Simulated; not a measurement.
The numbers below are computed, except where a source is named.
All-electron atom: the dubnium ion Db+ in [Rn] 5f14 6d4 (not the ground configuration). Level of theory: non-relativistic Kohn-Sham, LDA (Slater exchange, Perdew-Wang correlation), spin-polarised, spherical densities, point nucleus; open shells are filled with parallel spins first (spin-orbit coupling, left out, can overturn this in heavy ions); relativity is left out, which matters for an element this heavy (a radial shooting solver on a logarithmic mesh with Libxc functionals).

Normalised radial functions P(r) = r R(r), r in bohr:

| r | 6p up |
|---|---|
| 0.00104 | 0.0012 |
| 0.001409 | 0.0022 |
| 0.001925 | 0.0040 |
| 0.00261 | 0.0071 |
| 0.003565 | 0.0126 |
| 0.00487 | 0.0219 |
| 0.006601 | 0.0365 |
| 0.009018 | 0.0597 |
| 0.01232 | 0.0926 |
| 0.0167 | 0.1319 |
| 0.02281 | 0.1692 |
| 0.03116 | 0.1790 |
| 0.04223 | 0.1277 |
| 0.0577 | -0.0085 |
| 0.07819 | -0.1786 |
| 0.1068 | -0.2457 |
| 0.1459 | -0.0589 |
| 0.1978 | 0.2581 |
| 0.2702 | 0.3033 |
| 0.3691 | -0.1285 |
| 0.5003 | -0.4967 |
| 0.6835 | -0.1967 |
| 0.9337 | 0.5339 |
| 1.265 | 0.9448 |
| 1.729 | 0.8091 |
| 2.343 | 0.4347 |
| 3.201 | 0.1431 |
| 4.373 | 0.0265 |
| 5.926 | 0.0025 |
| 8.096 | 0.0001 |

6p up: eigenvalue -37.594 eV, 4 radial nodes at r = 0.0568, 0.154, 0.343, 0.747 bohr, <r> = 1.54 bohr, 90 % of the charge inside 2.22 bohr.

Timing: the calculation behind this took 0.37 s (wall time) on one thread (processor not recorded).
